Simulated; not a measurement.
Results of a calculation; reference values are marked as such.
Problem. All-electron atom: Cm+ in [Rn] 5f7 7s2. Level of theory: Dirac Kohn-Sham, BLYP, spin-unpolarised, spherical densities, finite nucleus; open shells fill j = l - 1/2 first; Fermi nuclear charge, rms radius 5.8153 fm (a radial shooting solver on a logarithmic mesh with Libxc functionals).

Spin-orbit splittings of the eigenvalues, e(l+1/2) - e(l-1/2), with zeta = 2 splitting/(2l+1) and mean radii in bohr:

| shell | occ. | splitting (eV) | zeta (eV) | <r> j=l-1/2 | <r> j=l+1/2 |
|---|---|---|---|---|---|
| 2p | 6 | 4740 | 3160 | 0.04254 | 0.05333 |
| 3p | 6 | 1104 | 736.2 | 0.1292 | 0.1486 |
| 3d | 10 | ? | ? | 0.1278 | 0.1334 |
| 4p | 6 | 294.1 | 196.1 | 0.2961 | 0.3337 |
| 4d | 10 | 53.29 | 21.32 | 0.3287 | 0.3397 |
| 4f | 14 | 14.39 | 4.111 | 0.3250 | 0.3304 |
| 5p | 6 | 73.29 | 48.86 | 0.6352 | 0.7150 |
| 5d | 10 | 10.94 | 4.375 | 0.7900 | 0.8178 |
| 5f | 7 | 1.391 | 0.3973 | 1.211 | 1.250 |
| 6p | 6 | 11.92 | 7.948 | 1.500 | 1.749 |

Estimate the 3d splitting.

Solution. 218.5 eV (zeta = 87.42 eV).

Time and hardware: the calculation behind this needed 0.23 s (wall time) on one thread (processor not recorded).
